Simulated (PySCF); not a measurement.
Positional isomers: thieno[3,2-b]thiophene methoxy+silyl. Isolated molecules, 0 K electronic values unless said otherwise. One relaxed conformer stands for each flexible species; it need not be the lowest. Strings in code marks are SMILES.

The T1 excitation (TDA) from two functionals at the same geometries (PBE0-D3(BJ)/def2-SVP), both in PySCF: PBE-D3(BJ)/def2-TZVP and M06-2X/def2-TZVP. Excitations are Tamm–Dancoff values on a coarser integration grid. The basis has no diffuse functions, so Rydberg states are missing or too high.

```csv
species,M06-2X/def2-TZVP (eV)
`COc1c([SiH3])sc2ccsc12` (C–O–C–C torsion 177°),3.23
`COc1cc2sc([SiH3])cc2s1` (C–O–C–S torsion 0°),3.32
`COc1cc2scc([SiH3])c2s1` (C–O–C–S torsion 0°),3.46
`s1cc([SiH3])c2scc(OC)c21` (C–O–C–C torsion 0°),3.59
`COc1csc2cc([SiH3])sc12` (C–O–C–C torsion 0°),3.44
`c1([SiH3])c2c(sc1OC)ccs2` (C–O–C–S torsion 1°),3.45
```

What does PBE-D3(BJ)/def2-TZVP give for each?


- `COc1c([SiH3])sc2ccsc12` (C–O–C–C torsion 177°): 2.80
- `COc1cc2sc([SiH3])cc2s1` (C–O–C–S torsion 0°): 2.95
- `COc1cc2scc([SiH3])c2s1` (C–O–C–S torsion 0°): 3.04
- `s1cc([SiH3])c2scc(OC)c21` (C–O–C–C torsion 0°): 3.10
- `COc1csc2cc([SiH3])sc12` (C–O–C–C torsion 0°): 2.96
- `c1([SiH3])c2c(sc1OC)ccs2` (C–O–C–S torsion 1°): 3.08
Over these rows, drawn at random from the members with no instability flagged (it was tested for open shells, ions and some series alone), PBE minus M06-2X: mean -0.43 eV, from -0.50 eV to -0.37 eV.
